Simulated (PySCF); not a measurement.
**Assigning NMR signals**

Molfile (atoms numbered from 1):
```
C6H9ClO2
     RDKit          3D

 18 17  0  0  0  0  0  0  0  0999 V2000
    0.8397    1.8471    0.3162 C   0  0  0  0  0  0  0  0  0  0  0  0
   -0.3798    0.9527    0.1976 C   0  0  0  0  0  0  0  0  0  0  0  0
   -1.7108    1.6117    0.4148 C   0  0  0  0  0  0  0  0  0  0  0  0
   -1.8307    2.9374    0.7010 C   0  0  0  0  0  0  0  0  0  0  0  0
   -3.0989    3.6033    0.9231 C   0  0  0  0  0  0  0  0  0  0  0  0
   -4.2067    3.1774    0.9107 O   0  0  0  0  0  0  0  0  0  0  0  0
   -2.8234    5.3735    1.2678 Cl  0  0  0  0  0  0  0  0  0  0  0  0
   -2.8081    0.8670    0.3199 O   0  0  0  0  0  0  0  0  0  0  0  0
   -2.7571   -0.5117    0.0492 C   0  0  0  0  0  0  0  0  0  0  0  0
    1.7541    1.2629    0.1419 H   0  0  0  0  0  0  0  0  0  0  0  0
    0.8167    2.6615   -0.4226 H   0  0  0  0  0  0  0  0  0  0  0  0
    0.9151    2.2971    1.3169 H   0  0  0  0  0  0  0  0  0  0  0  0
   -0.3984    0.4774   -0.7992 H   0  0  0  0  0  0  0  0  0  0  0  0
   -0.2984    0.1147    0.9122 H   0  0  0  0  0  0  0  0  0  0  0  0
   -0.9344    3.5460    0.7720 H   0  0  0  0  0  0  0  0  0  0  0  0
   -3.7993   -0.8520    0.0261 H   0  0  0  0  0  0  0  0  0  0  0  0
   -2.2928   -0.7265   -0.9268 H   0  0  0  0  0  0  0  0  0  0  0  0
   -2.2210   -1.0681    0.8350 H   0  0  0  0  0  0  0  0  0  0  0  0
  1  2  1  0
  2  3  1  0
  3  4  2  0
  4  5  1  0
  5  6  2  0
  5  7  1  0
  3  8  1  0
  8  9  1  0
  1 10  1  0
  1 11  1  0
  1 12  1  0
  2 13  1  0
  2 14  1  0
  4 15  1  0
  9 16  1  0
  9 17  1  0
  9 18  1  0
M  END
```

PySCF 2.14.0 with density-fitted response routines calculation with geometry: PBE0-D3(BJ)/def2-SVP and shieldings: GIAO B3LYP/pcSseg-1; fast rotation and ring inversion assumed for equivalent nuclei, a single conformation, in vacuum, no relativistic terms.

Shifts are taken against calculated references (same method and geometry level): ¹³C (179.24 ppm), ¹H (31.38 ppm) against TMS.

**Question.** Assign these signals to the numbered atoms. ¹³C{¹H} NMR (computed): δ 179.9 (C), 167.2 (C), 103.9 (CH), 54.0 (CH3), 25.6 (CH2), 11.0 (CH3).

**Answer.** 
179.9 → C3, alkene carbon bearing oxygen: an sp2 carbon further deshielded by the attached heteroatom
167.2 → C5, carbonyl carbon
103.9 → C4, β carbon of an enol-ether or enamine type C=C: the O or N lone pair pushes π density onto this β carbon and shields it
54.0 → C9, methyl carbon bonded to O: pulled downfield by the heteroatom
25.6 → C2, allylic sp3 CH2: a saturated carbon with 2 carbon neighbours and no heteroatom attached
11.0 → C1, methyl carbon: saturated and bonded to C and H only

**Question.** Assign these signals to the numbered atoms. ¹H NMR (400 MHz, computed): δ 4.83 (s, 1H), 3.71 (s, 3H), 2.10 (q, 2H), 1.10 (t, 3H).

**Answer.** 
| δ (ppm) | atoms | environment | reason |
| --- | --- | --- | --- |
| 4.83 | H15 | hydrogen on a β carbon of an enol-ether or enamine type C=C | lone-pair donation from O or N shields it, upfield of ordinary alkene protons |
| 3.71 | H16/H17/H18 | hydrogen on a methyl carbon bonded to O | its carbon carries O, an electronegative neighbour |
| 2.10 | H13/H14 | hydrogen on an allylic sp3 CH2 | allylic position |
| 1.10 | H10/H11/H12 | hydrogen on a methyl carbon | – |

Carbons that carry Cl, above all several Cl atoms, come out too deshielded, partly because spin–orbit coupling is missing. Shifts are as computed. Against solution values, carbons near 30 ppm lie about +2 ppm off and those near 130 ppm about +6 ppm (rms about the fit 1.1 ppm; single classes can miss by 10 ppm). Of 1328 compounds with measured shifts, 309 miss one by over three times the rms of a fit or turn the order of signals round; such compounds aren't used in these exercises. Signals without a measured value on file couldn't be tested in this way. No couplings were computed; multiplicities are counted from neighbouring protons, with m where these are inequivalent, close in shift, in a saturated or five-membered ring or joined by F or P, and br s for small geminal =CH2 splittings.

The B3LYP/pcSseg-1 NMR shielding run behind this (18 atoms in its input) took 29 s (wall time) on one thread of Arm Neoverse V2, with a peak memory of 0.88 GiB. The host was shared with other jobs.
